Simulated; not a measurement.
Species: the xenon ion Xe2+. Configuration: [Kr] 4d10 5s2 5p4 (the NIST ground configuration). Method: Dirac Kohn-Sham, AM05, spin-unpolarised, spherical densities, finite nucleus; open shells fill j = l - 1/2 first; Fermi nuclear charge, rms radius 4.7859 fm; computed with a radial shooting solver on a logarithmic mesh with Libxc functionals.

Normalised radial functions P(r) = r R(r) (large component), r in bohr:

r            4p1/2    4d5/2
0.0009278   0.0033   0.0000
0.001071    0.0039   0.0000
0.001228    0.0046   0.0000
0.001418    0.0055   0.0000
0.001637    0.0067   0.0000
0.001876    0.0080   0.0000
0.002166    0.0097   0.0000
0.002502    0.0118   0.0000
0.002866    0.0143   0.0001
0.00331     0.0175   0.0001
0.003823    0.0215   0.0001
0.00438     0.0262   0.0002
0.005058    0.0324   0.0003
0.005795    0.0396   0.0004
0.006693    0.0491   0.0006
0.007729    0.0608   0.0009
0.008855    0.0743   0.0014
0.01023     0.0917   0.0020
0.01181     0.1129   0.0031
0.01353     0.1368   0.0044
0.01563     0.1667   0.0066
0.01805     0.2017   0.0097
0.02068     0.2394   0.0139
0.02388     0.2839   0.0201
0.02758     0.3320   0.0290
0.0316      0.3788   0.0406
0.03649     0.4268   0.0574
0.04214     0.4683   0.0801
0.04828     0.4960   0.1084
0.05576     0.5056   0.1471
0.06439     0.4863   0.1959
0.07378     0.4335   0.2521
0.0852      0.3347   0.3217
0.09761     0.1983   0.3950
0.1127      0.0122   0.4760
0.1302     -0.2033   0.5528
0.1492     -0.4121   0.6112
0.1723     -0.6057   0.6446
0.1989     -0.7314   0.6334
0.2279     -0.7523   0.5688
0.2632     -0.6445   0.4338
0.304      -0.3973   0.2289
0.3483     -0.0564  -0.0195
0.4022      0.3683  -0.3186
0.4645      0.7861  -0.6211
0.5322      1.1044  -0.8736
0.6146      1.3023  -1.0693
0.7098      1.3315  -1.1658
0.8132      1.2183  -1.1592
0.9392      0.9962  -1.0605
1.085       0.7312  -0.8948
1.243       0.4937  -0.7084
1.435       0.2915  -0.5115
1.644       0.1584  -0.3481
1.899       0.0729  -0.2119
2.193       0.0289  -0.1165
2.512       0.0103  -0.0595
2.902       0.0029  -0.0258
3.351       0.0006  -0.0096
3.839       0.0001  -0.0032
4.434       0.0000  -0.0008
5.121       0.0000  -0.0002
5.867       0.0000  0.0000
6.775       0.0000  0.0000

4p1/2: eigenvalue -170.55 eV, 2 radial nodes at r = 0.114, 0.355 bohr, <r> = 0.746 bohr, 90 % of the charge inside 1.09 bohr. 4d5/2: eigenvalue -79.486 eV, 1 radial node at r = 0.345 bohr, <r> = 0.880 bohr, 90 % of the charge inside 1.34 bohr.

Time and hardware: the calculation behind this needed 0.16 s (wall time) on one thread of Arm Neoverse N1. The host was shared with other jobs.
